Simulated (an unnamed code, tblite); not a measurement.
Cost and result up the ladder for TiMeF3 (CH3F3Ti) (8 atoms). Total charge 0; singlet. Geometry: r2SCAN-D4/def2-SVP.

Cartesian coordinates in Å:
```
Ti -0.4669 0.6591 -0.5351
C 0.5156 -0.7278 0.5910
H 0.7442 -1.6074 -0.0350
H -0.1259 -1.0287 1.4369
H 1.4530 -0.2875 0.9720
F -0.8146 2.0003 0.5192
F -1.9152 -0.1103 -1.1196
F 0.6099 1.1023 -1.8294
```

The unnamed code on 4 threads of Arm Neoverse V2 on a shared host; xTB runs through tblite. Times are rough, summed over both states, and most runs start from the orbitals of an earlier one. PBE0-D4/def2-TZVP serves as the yardstick here, not as an exact answer. The other state is a doublet.

The xTB rows come from tblite.

Raw xTB energies of ions are shifted by several eV.

```json
{"level": "GFN2-xTB", "functions": "28"}
{"level": "GFN1-xTB", "functions": "31"}
{"level": "PBE-D4/def2-TZVP", "functions": "187", "wall time": "4.1 s"}
{"level": "PBE0-D4/def2-TZVP", "functions": "187", "wall time": "5.6 s"}
{"level": "r2SCAN-D4/def2-TZVP (with forces)", "functions": "187", "wall time": "9.1 s"}
```

Problem. Estimate what each level gives for the vertical IE (eV).

Solution. 
```tsv
level	vertical IE (eV)	difference from PBE0-D4/def2-TZVP (eV)
GFN2-xTB	15.20	4.09
GFN1-xTB	16.48	5.37
PBE-D4/def2-TZVP	10.88	-0.23
PBE0-D4/def2-TZVP	11.11	0.00
r2SCAN-D4/def2-TZVP (with forces)	10.87	-0.24
```
